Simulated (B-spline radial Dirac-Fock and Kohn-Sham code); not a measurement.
## How the binding energies of Gd³⁺ add up

System: Gd³⁺, [Xe] 4f7, inside a Watson sphere of charge -3 and radius 2.2 Å (a model of the Madelung potential; inside it an electron's potential energy is raised by 19.6 eV); nuclear rms radius 5.1569 fm (A = 158).

Input of the calculation (task.json; shells as n, l, electrons):

```json
{"items": [{
  "Z": 64,
  "q": 3,
  "cfg": [[1, 0, 2], [2, 0, 2], [2, 1, 6], [3, 0, 2], [3, 1, 6], [3, 2, 10], [4, 0, 2], [4, 1, 6], [4, 2, 10], [4, 3, 7], [5, 0, 2], [5, 1, 6]],
  "A": 158,
  "rrms": 5.1569,
  "watson": [-3, 2.2],
  "do": ["binding"]
}]}
```

Run with: `python xray_run.py task.json out`

Model: ΔSCF Dirac-Fock with Breit, self-energy and vacuum polarisation, finite nucleus, configuration average. Program: a radial finite-basis atomic code. Electron correlation is not included. Energies are counted from the vacuum level.

All terms are in eV, carry their sign (relaxation lowers the binding energy) and add up to the binding energy; ⟨r⟩ is the mean radius of the orbital in the initial state.

```csv
subshell,−ε (Koopmans),relaxation,Gaunt,retardation,QED,binding energy,⟨r⟩ (bohr)
K (1s),50548.6,-77.08,-155.68,13.54,-73.53,50255.8,0.022
L1 (2s),8469.4,-43.82,-15.91,1.06,-10.02,8400.7,0.093
L2 (2p1/2),8022.2,-47.85,-27.77,3.07,0.38,7950.1,0.078
L3 (2p3/2),7324.5,-45.73,-19.60,3.90,-0.72,7262.3,0.084
M1 (3s),1933.0,-22.75,-2.63,0.13,-2.22,1905.5,0.243
M2 (3p1/2),1739.1,-23.50,-4.81,0.48,0.05,1711.3,0.233
M3 (3p3/2),1593.1,-22.52,-3.18,0.67,-0.16,1567.9,0.246
M4 (3d3/2),1262.7,-24.63,-1.84,0.14,0.19,1236.6,0.218
M5 (3d5/2),1231.3,-24.25,-1.15,0.15,0.10,1206.2,0.222
N1 (4s),417.5,-8.78,-0.50,0.03,-0.51,407.7,0.553
N2 (4p1/2),340.1,-8.49,-0.93,0.10,0.02,330.8,0.566
N3 (4p3/2),307.3,-7.86,-0.57,0.14,-0.03,299.0,0.594
N4 (4d3/2),178.4,-7.26,-0.20,0.01,0.04,171.0,0.632
N5 (4d5/2),172.4,-7.05,-0.07,0.02,0.03,165.4,0.642
"N6,7 (4f)",24.82,-4.91,0.14,-0.02,0.02,20.04,0.831
O1 (5s),66.04,-1.08,-0.07,0.00,-0.08,64.80,1.346
O2 (5p1/2),41.83,-0.92,-0.11,0.01,0.01,40.81,1.486
O3 (5p3/2),37.06,-0.78,-0.06,0.02,0.00,36.24,1.567
```

For the deepest level, K (1s), the Breit terms make up -0.283 % of the binding energy, QED -0.146 % and orbital relaxation -0.153 %.
